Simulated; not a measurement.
Reactions of C$_{2}$H$_{9}$GeNSi (`C=C[SiH2][NH][GeH3]`).

Isolated molecules relaxed with PBE0-D4/def2-TZVP; ΔE leaves out vibrations. CCSD(T)/CBS is the MP2 limit (def2-TZVPP, def2-QZVPP) plus CCSD(T) − MP2 in def2-TZVPP, frozen cores. This one scheme is used for every species. Functionals use def2-TZVPP. For Ge outer-core shells are correlated without core-valence functions, which leaves a few kJ/mol of doubt a bond. Scalar relativity is left out up to krypton. One conformer a species, not always the lowest.

```json
{"reaction": "`C=C[SiH2][NH][GeH3]` → `C=C[SiH2]N` + `[GeH2]`", "PBE-D4 (eV)": "1.77", "r2SCAN-D4 (eV)": "1.96", "CCSD(T)/CBS(def2) (eV)": "1.88"}
{"reaction": "`C=C[SiH2][NH][GeH3]` + `C=CNC` → `C=C[N](C)[GeH3]` + `C=C[SiH2]N`", "PBE-D4 (eV)": "0.00", "r2SCAN-D4 (eV)": "0.00", "CCSD(T)/CBS(def2) (eV)": "-0.01"}
{"reaction": "`C=C[SiH2][NH][GeH3]` + H₂ → `[SiH3][NH][GeH3]` + `C=C`", "PBE-D4 (eV)": "-0.08", "r2SCAN-D4 (eV)": "-0.09", "CCSD(T)/CBS(def2) (eV)": "-0.11"}
{"reaction": "`C=C[SiH2][NH][GeH3]` + H₂O → `O[SiH2][NH][GeH3]` + `C=C`", "PBE-D4 (eV)": "-0.97", "r2SCAN-D4 (eV)": "-1.08", "CCSD(T)/CBS(def2) (eV)": "-1.04"}
```

Largest T1 diagnostic: 0.012, for `C=C[N](C)[GeH3]`.

Wall times of runs on species here: PBE0-D4/def2-TZVP vibrational analysis (9 runs), 0.15 s to 5.3 min each. They ran on 2 to 4 threads of AMD EPYC 7R13 or Arm Neoverse V2 (where recorded), plus one NVIDIA H100 GPU for one of the runs. Some shared hosts and GPUs; development build.
